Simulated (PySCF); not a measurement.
The aim was a calculation of H2MgSe, singlet, at a GFN2-xTB geometry (such geometries of metal compounds can be far from the true shape) with BHANDHLYP/6-31G*, TDA in PySCF.

PySCF was given this input:
```python
from pyscf import gto, scf, dft, tdscf

mol = gto.Mole()
mol.atom = '''
    Mg   -0.909949   -0.842144   -1.176647
    H    -1.793675   -1.292687   -2.414727
    Se    0.352053    0.356001    0.447402
    H     0.743278   -0.705629    1.322824
'''
mol.basis = '6-31g*'
mol.charge = 0
mol.spin = 0
mol.verbose = 4
mol.build()

mf = dft.RKS(mol)
mf.xc = 'bhandhlyp'
mf.kernel()
td = mf.TDA()
td.nstates = 5
td.analyze()
td.kernel()
```

The log (banner, timings and long lists left out):

```
direct_scf_tol = 1e-13
XC library pyscf.dft.libxc version 7.1.2
    S. Lehtola, C. Steigemann, M. J. T. Oliveira, and M. A. L. Marques,  SoftwareX 7, 1–5 (2018)
XC functionals = bhandhlyp
    A. D. Becke,  J. Chem. Phys. 98, 1372 (1993)
    Defined through Gaussian implementation.
radial grids:
    Treutler-Ahlrichs [JCP 102, 346 (1995); DOI:10.1063/1.469408] (M4) radial grids

becke partition: Becke, JCP 88, 2547 (1988); DOI:10.1063/1.454033
pruning grids: <function nwchem_prune>
grids dens level: 3
symmetrized grids: False
atomic radii adjust function: <function treutler_atomic_radii_adjust>
small_rho_cutoff = 0
Set gradient conv threshold to 3.16228e-05
Initial guess from minao.
tot grids = 58624
init E= -2601.62528724478
  HOMO = -0.304661013944127  LUMO = -0.0518816906018991  gap/eV = 6.87848
cycle= 1 E= -2602.49708978684  delta_E= -0.872  |g|= 0.226  |ddm|= 1.75
  HOMO = -0.241274492690182  LUMO = -0.0263330380583975  gap/eV = 5.84885
cycle= 2 E= -2602.5126555241  delta_E= -0.0156  |g|= 0.168  |ddm|= 0.723
  HOMO = -0.281047505130362  LUMO = -0.0181067269331283  gap/eV = 7.15498
cycle= 3 E= -2602.52223208041  delta_E= -0.00958  |g|= 0.0379  |ddm|= 0.285
  HOMO = -0.280822535748686  LUMO = -0.0170524861933563  gap/eV = 7.17755
cycle= 4 E= -2602.52237062968  delta_E= -0.000139  |g|= 0.0056  |ddm|= 0.0215
  HOMO = -0.280158472585287  LUMO = -0.0169634254146267  gap/eV = 7.16190
cycle= 5 E= -2602.52238806619  delta_E= -1.74e-05  |g|= 0.000704  |ddm|= 0.0133
  HOMO = -0.280052322768191  LUMO = -0.016910676740248  gap/eV = 7.16045
cycle= 6 E= -2602.52238841841  delta_E= -3.52e-07  |g|= 0.000207  |ddm|= 0.00203
  HOMO = -0.28009779472084  LUMO = -0.016946130278451  gap/eV = 7.16072
cycle= 7 E= -2602.52238844187  delta_E= -2.35e-08  |g|= 3.8e-05  |ddm|= 0.000458
  HOMO = -0.280087492712346  LUMO = -0.0169471132382428  gap/eV = 7.16041
cycle= 8 E= -2602.52238844349  delta_E= -1.62e-09  |g|= 6.77e-06  |ddm|= 0.000136
  HOMO = -0.280088493615833  LUMO = -0.016946405927392  gap/eV = 7.16046
cycle= 9 E= -2602.52238844355  delta_E= -5.73e-11  |g|= 1.66e-06  |ddm|= 2.73e-05
  HOMO = -0.280088551723654  LUMO = -0.0169465227958066  gap/eV = 7.16046
Extra cycle  E= -2602.52238844354  delta_E= 5e-12  |g|= 8.96e-07  |ddm|= 3.97e-06
converged SCF energy = -2602.52238844354
Traceback (most recent call last):
  File "input.py", line 21, in <module>
  File "site-packages/pyscf/tdscf/rhf.py", line 416, in analyze
TypeError: unsupported operand type(s) for *: 'NoneType' and 'float'
```

Problem. Find the mistake and give the fix.

Solution. td.analyze() was called ahead of td.kernel(). The run stops with an error: `TypeError: unsupported operand type(s) for *: 'NoneType' and 'float'`. Mend: kernel first.
```diff
 td.nstates = 5
+td.kernel()
 td.analyze()
-td.kernel()
```
The mended run converges to -2602.52239 Eh.
